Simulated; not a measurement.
**Which isomer of C2H3B2F gives these data?**

These gas-phase data were calculated for one isomer of C2H3B2F at B3LYP-D3(BJ)/def2-SVP (harmonic, unscaled wavenumbers; equilibrium rotational constants with average atomic masses):

* rotational constants: 18.07, 2.971, 2.83 GHz
* all wavenumbers above 1500 cm⁻¹: 3215, 2741, 2613, 1669

Candidates:

(1) `FBC1=CB1`, a singlet
(2) `CB=C=BF`, a singlet

Which structure fits?

Candidate (1). The band at 2741 cm⁻¹ lies where the B–H stretch is expected; (2) has no mode between 2350 and 2900 cm⁻¹.

The same quantities for all candidates:

```tsv
	rotational constants (GHz)	wavenumbers above 1500 cm⁻¹	E above the lowest, B3LYP-D3(BJ)/def2-SVP (kcal/mol)
(1)	18.07, 2.971, 2.83	3215, 2741, 2613, 1669	1.6
(2)	157.6, 1.641, 1.641	3110, 3110, 3026, 2083, 1672	0.0
```

Each candidate is one conformer. Programs: an electronic-structure code.

Timing: 4 timed runs behind this (inputs of 8 atoms) took 16 s to 2.8 min of wall time each, on one thread of AMD EPYC 7R43 (Zen 3). The hosts were shared with other jobs. The program was a development build.
